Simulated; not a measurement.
The lawrencium ion Lr+, configuration [Rn] 5f13 6d1 7s2 (not the ground configuration).

Calculated with a radial shooting solver on a logarithmic mesh with Libxc functionals: Dirac Kohn-Sham, LDA (Slater exchange, Perdew-Wang correlation), spin-unpolarised, spherical densities, finite nucleus; open shells fill j = l - 1/2 first; Fermi nuclear charge, rms radius 5.95 fm (estimated from 0.836 A^(1/3) + 0.57 fm).

Energy parts (eV):
| part | energy |
|---|---|
| total | -1026080.55 |
| kinetic | 1349841.58 |
| electron-nucleus | -2735177.88 |
| Hartree | 374916.28 |
| exchange-correlation | -15660.53 |

Orbitals (lengths in bohr, moments of r in powers of bohr; r(90%) holds 90 % of the orbital's charge):
| orbital | occ. | eigenvalue (eV) | <r> | r(90%) | small-component weight |
|---|---|---|---|---|---|
| 1s1/2 | 2 | -153156.4 | 0.01144 | 0.0215 | 1.66e-01 |
| 2s1/2 | 2 | -29932.93 | 0.04707 | 0.0753 | 4.02e-02 |
| 2p1/2 | 2 | -29044.18 | 0.03734 | 0.0643 | 4.06e-02 |
| 2p3/2 | 4 | -22221.42 | 0.04919 | 0.0801 | 3.25e-02 |
| 3s1/2 | 2 | -7826.886 | 0.1234 | 0.183 | 1.40e-02 |
| 3p1/2 | 2 | -7405.124 | 0.1150 | 0.175 | 1.40e-02 |
| 3p3/2 | 4 | -5787.617 | 0.1361 | 0.204 | 1.16e-02 |
| 3d3/2 | 4 | -5121.921 | 0.1165 | 0.181 | 1.15e-02 |
| 3d5/2 | 6 | -4818.501 | 0.1225 | 0.189 | 1.10e-02 |
| 4s1/2 | 2 | -2128.292 | 0.2658 | 0.381 | 5.32e-03 |
| 4p1/2 | 2 | -1928.823 | 0.2621 | 0.380 | 5.23e-03 |
| 4p3/2 | 4 | -1483.666 | 0.3020 | 0.436 | 4.29e-03 |
| 4d3/2 | 4 | -1168.857 | 0.2948 | 0.436 | 4.08e-03 |
| 4d5/2 | 6 | -1091.274 | 0.3060 | 0.451 | 3.87e-03 |
| 4f5/2 | 6 | -676.0828 | 0.2873 | 0.440 | 3.53e-03 |
| 4f7/2 | 8 | -654.1453 | 0.2926 | 0.447 | 3.44e-03 |
| 5s1/2 | 2 | -509.0188 | 0.5355 | 0.755 | 1.90e-03 |
| 5p1/2 | 2 | -424.5168 | 0.5492 | 0.780 | 1.80e-03 |
| 5p3/2 | 4 | -305.3531 | 0.6323 | 0.898 | 1.43e-03 |
| 5d3/2 | 4 | -181.6241 | 0.6852 | 0.993 | 1.20e-03 |
| 5d5/2 | 6 | -164.1355 | 0.7129 | 1.03 | 1.12e-03 |
| 5f5/2 | 6 | -26.1755 | 0.9514 | 1.49 | 6.61e-04 |
| 5f7/2 | 7 | -23.4013 | 0.9816 | 1.55 | 6.27e-04 |
| 6s1/2 | 2 | -82.6013 | 1.165 | 1.65 | 4.75e-04 |
| 6p1/2 | 2 | -56.3320 | 1.283 | 1.85 | 3.89e-04 |
| 6p3/2 | 4 | -36.9039 | 1.552 | 2.25 | 2.64e-04 |
| 6d3/2 | 1 | -10.3220 | 2.363 | 3.66 | 1.08e-04 |
| 6d5/2 | 0 | -9.2326 | 2.531 | 3.92 | 9.25e-05 |
| 7s1/2 | 2 | -12.4684 | 3.063 | 4.42 | 6.50e-05 |

The highest occupied level is 6d3/2 at -10.322 eV. The density falls to 0.001 e/bohr^3 at r = 4.57 bohr.

The calculation behind this took 0.29 s of wall time on one thread (processor not recorded).
